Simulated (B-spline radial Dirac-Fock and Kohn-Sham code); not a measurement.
# Cross section and asymmetry of the 6p1/2 subshell of Ac⁺

System: the Ac⁺ ion, [Rn] 5f2 (an excited configuration). The computed 6p1/2 threshold is 30.68 eV; without correlation, outer thresholds are uncertain by 1 to 2 eV. With an open shell the threshold is an average over the terms of the final ion.

The computed values come from a radial atomic solver: the independent-particle Dirac-Slater model, thresholds from Dirac-Fock. Interchannel coupling and autoionising resonances are not included, so magnitudes near threshold are approximate.

Question: How do σ and β run from threshold to 400 eV kinetic energy?

Answer: The cross section shows no minimum in this range. It is largest at the lowest energy, 7.16 Mb. β ranges from -0.01 (at 255.8 eV) to 1.92.

```csv
kinetic energy (eV),σ (Mb),β
1.5,7.16,1.73
1.9,6.85,1.76
2.3,6.48,1.78
2.9,6.07,1.81
3.7,5.60,1.83
4.6,5.09,1.86
5.7,4.53,1.88
7.2,3.95,1.90
9.0,3.37,1.91
11.2,2.80,1.92
14.0,2.27,1.92
17.5,1.79,1.91
21.9,1.32,1.88
27.4,0.989,1.84
34.2,0.714,1.78
42.8,0.491,1.68
53.5,0.322,1.54
66.9,0.203,1.36
83.7,0.125,1.14
104.7,0.0771,0.89
130.9,0.0476,0.61
163.6,0.0296,0.32
204.6,0.0188,0.08
255.8,0.0124,-0.01
319.9,0.00870,0.06
400.0,0.00645,0.26
```
